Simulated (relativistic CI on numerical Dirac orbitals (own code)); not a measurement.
**Db XXX: q coefficients and field-shift factors**

Method of calculation: Dirac-Coulomb-Breit CI, separate exchange-only KLI orbitals for each configuration, derivatives by finite differences, unscaled Slater integrals, QED left out (own radial code, finite nucleus).

CI space (outside the closed core [Kr] 4d10 4f14): 5s2 5p6 5d8, 5s2 5p6 5d7 5f, 5s2 5p5 5d9, 5s2 5p4 5d10, 5s2 5p6 5d7 6s, 5s 5p6 5d9, 5s2 5p6 5d7 6p, 5s2 5p6 5d6 6s2. Levels of other configurations are missing.

With x = (α/α₀)² − 1 an excitation energy changes as ω = ω₀ + qx; K = 2q/ω₀ is the relative enhancement. Terms are leading LS components, so labels can repeat. The field-shift factor is F = δν/δ⟨r²⟩ for the transition from the lowest level.

Lowest level 5s2 5p6 5d8 3F_4.

```
               Level  ω₀ (cm⁻¹)  q (cm⁻¹)         K  F (GHz/fm²)
    5s2 5p6 5d8 1D_2      18671    -860.9   -0.0922         1.75
    5s2 5p6 5d8 1S_0      63596      2688    0.0845         6.18
    5s2 5p6 5d8 3F_3     190307    198800      2.09         49.5
    5s2 5p6 5d8 3P_2     211787    199800      1.89         51.6
    5s2 5p6 5d8 3P_1     221505    199500       1.8         53.9
    5s2 5p6 5d8 1G_4     227312    197000      1.73         52.5
    5s2 5p6 5d8 3F_2     398180    398600         2         99.1
    5s2 5p6 5d8 3P_0     454297    398800      1.76          102
   5s2 5p5 5d9 1D°_2    1337032    202300     0.303          173
   5s2 5p5 5d9 3D°_3    1339108    127600     0.191          164
   5s2 5p5 5d9 3F°_4    1339932    207400      0.31          173
5s2 5p6 5d7 5f 3G°_4    1356219     29420    0.0434          156
5s2 5p6 5d7 5f 5G°_5    1359040     -1865  -0.00274          153
5s2 5p6 5d7 5f 3P°_2    1367769     -2806   -0.0041          154
5s2 5p6 5d7 5f 5G°_6    1373939    -689.4    -0.001          155
5s2 5p6 5d7 5f 3D°_1    1376768     43490    0.0632          158
5s2 5p6 5d7 5f 3F°_2    1379737     12990    0.0188          156
5s2 5p6 5d7 5f 3I°_7    1380223     -8651   -0.0125          153
5s2 5p6 5d7 5f 3F°_3    1385509     61590    0.0889          164
5s2 5p6 5d7 5f 3G°_4    1390398     -5016  -0.00722          155
5s2 5p6 5d7 5f 3F°_3    1396893     -2043  -0.00292          156
5s2 5p6 5d7 5f 3P°_0    1408302     -5212   -0.0074          155
5s2 5p6 5d7 5f 3H°_6    1408853     26970    0.0383          167
```

At this charge energies of transitions that change n are usually good to better than 1 %, and those within a shell (Δn = 0) to a few per cent. Terms inside the open d or f shell come out 10 to 20 % too wide with unscaled integrals.
